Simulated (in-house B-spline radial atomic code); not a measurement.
At²⁺. Computed with a B-spline radial atomic code. Model: non-relativistic spherical atom: semilocal Troullier-Martins pseudo-atom, one channel per l, against all electrons, high spin, G0W0 and RPA with empty states to l = 8, local potential for every l without a channel, a model core (radius 0 = none) keeps its share of the functional.

The core holds an angular momentum without a channel of its own, so the local potential lets valence electrons into it.

Without relativity these are model numbers for so heavy an element.

What the tables leave out is listed at the end.

The pseudopotential gives back the lowest level of each angular momentum of its own functional in the configuration it was made in; a second state of the same l is only approximately right. Exact exchange, RPA and GW see the smooth pseudo-orbitals and miss the exchange with the core, for which the functional's share stands in. The column with an uncorrelated core keeps all orbitals and exact exchange, and so separates missing core correlation from pseudisation. Only the three outermost levels and the lowest empty one were computed. RPA here is direct RPA, with no exchange kernel, and its energies carry an (l + 1/2)⁻⁴ tail. A hybrid on a potential with a model core restores only its own semilocal share of the core's exchange.

Command:
```bash
python run_psgw.py task.json out
```
Settings (lengths in bohr, energies in hartree):
```
Z                      85
electrons              83
configuration          [Xe] 4f14 5d10 6s2 6p3
generated_in           [Xe] 4f14 5d10 6s2 6p3
functional             pbe,pbe
core_shells            13
radius_factor          0.8
core_correction        False
```

Run time, properties included: 35 s on 1 thread of Intel(R) Xeon(R) Platinum 8488C (Sapphire Rapids) (shared host).

Given: made with PBE; model core radius 0 bohr; local radius 1.65 bohr; mean-field start PBE.

Valence shells of the generating configuration: 6s, 6p.

Channel: s 1.517, p 1.715, d 2.406 (radii in bohr).

Computed: largest level miss in the spin-unpolarised generating configuration 0 eV; valence RPA correlation energy all-electron orbitals -0.16785 hartree; valence RPA correlation energy pseudo -0.19516 hartree; pseudo-atom RPA polarisability 15.892 bohr³.

```
          level  occupied  mean-field all-electron (eV)  mean-field pseudo minus all (eV)  G0W0 all-electron (eV)  G0W0 uncorrelated core minus all (eV)  G0W0 pseudo minus all (eV)  exchange self-energy all-electron (eV)  exchange self-energy pseudo (eV)
          6p up         1                       -23.749                            -0.031                 -28.411                                  0.404                        0.24                                 -18.874                           -14.974
        6s down         1                       -30.683                             0.343                 -35.304                                  1.017                       0.932                                 -17.447                           -11.654
6p down (empty)         0                       -21.436                             0.319                 -18.139                                  0.495                       0.232                                 -6.3712                            -2.457
```

Problem. What is the all-electron RPA polarisability, core included?

Solution. 15.834 bohr³.

Given: mean-field start PBE0.

Computed: valence RPA correlation energy all-electron orbitals -0.15286 hartree; valence RPA correlation energy pseudo -0.17776 hartree; all-electron RPA polarisability, core included 14.396 bohr³.

```tsv
level	occupied	mean-field all-electron (eV)	mean-field pseudo minus all (eV)	G0W0 all-electron (eV)	G0W0 uncorrelated core minus all (eV)	G0W0 pseudo minus all (eV)	exchange self-energy all-electron (eV)	exchange self-energy pseudo (eV)
6p up	1	-25.059	0.044	-28.532	0.392	0.219	-18.846	-14.984
6s down	1	-31.614	0.315	-35.268	1.011	0.893	-17.277	-11.627
6p down (empty)	0	-20.328	0.225	-17.987	0.48	0.219	-6.1141	-2.4232
```

Problem. What is the pseudo-atom RPA polarisability?

Solution. 14.451 bohr³.

Given: mean-field start Hartree-Fock.

Computed: valence RPA correlation energy all-electron orbitals -0.12124 hartree; all-electron RPA polarisability, core included 11.881 bohr³; pseudo-atom RPA polarisability 11.652 bohr³.

```json
{"level": "6p up", "occupied": "1", "mean-field all-electron (eV)": "-28.122", "mean-field pseudo minus all (eV)": "0.023", "G0W0 all-electron (eV)": "-28.804", "G0W0 uncorrelated core minus all (eV)": "0.36", "G0W0 pseudo minus all (eV)": "0.277", "exchange self-energy all-electron (eV)": "-18.546", "exchange self-energy pseudo (eV)": "-14.958"}
{"level": "6s down", "occupied": "1", "mean-field all-electron (eV)": "-32.978", "mean-field pseudo minus all (eV)": "0.197", "G0W0 all-electron (eV)": "-35.203", "G0W0 uncorrelated core minus all (eV)": "0.962", "G0W0 pseudo minus all (eV)": "0.944", "exchange self-energy all-electron (eV)": "-16.694", "exchange self-energy pseudo (eV)": "-11.52"}
{"level": "6s up", "occupied": "?", "mean-field all-electron (eV)": "?", "mean-field pseudo minus all (eV)": "?", "G0W0 all-electron (eV)": "?", "G0W0 uncorrelated core minus all (eV)": "?", "G0W0 pseudo minus all (eV)": "?", "exchange self-energy all-electron (eV)": "?", "exchange self-energy pseudo (eV)": "?"}
{"level": "6p down (empty)", "occupied": "0", "mean-field all-electron (eV)": "-15.957", "mean-field pseudo minus all (eV)": "0.062", "G0W0 all-electron (eV)": "-17.749", "G0W0 uncorrelated core minus all (eV)": "0.4", "G0W0 pseudo minus all (eV)": "0.309", "exchange self-energy all-electron (eV)": "-5.1905", "exchange self-energy pseudo (eV)": "-2.246"}
```

Problem. What belongs in the row 6s up?

Solution. occupied: 1; mean-field all-electron (eV): -40.376; mean-field pseudo minus all (eV): 0.141; G0W0 all-electron (eV): -38.81; G0W0 uncorrelated core minus all (eV): 0.386; G0W0 pseudo minus all (eV): 0.504; exchange self-energy all-electron (eV): -23.918; exchange self-energy pseudo (eV): -18.964.

Problem. What is the valence RPA correlation energy pseudo?

Solution. -0.14092 hartree.

Among the listed levels the largest G0W0 shift of the pseudo-atom is +0.94 eV, for 6s down on the Hartree-Fock start, while leaving the core uncorrelated moves that level by +0.96 eV. The rest, -0.02 eV, comes from pseudisation and the lost core exchange. Not in the tables (levels of low weight, unsolved or above zero; the highest and the empty levels are kept at any weight): on PBE the G0W0 levels 6s up (pseudo minus all +0.30 eV, weights 0.28 and 0.31); on PBE0 the G0W0 levels 6s up (pseudo minus all +0.42 eV, weights 0.41 and 0.34).
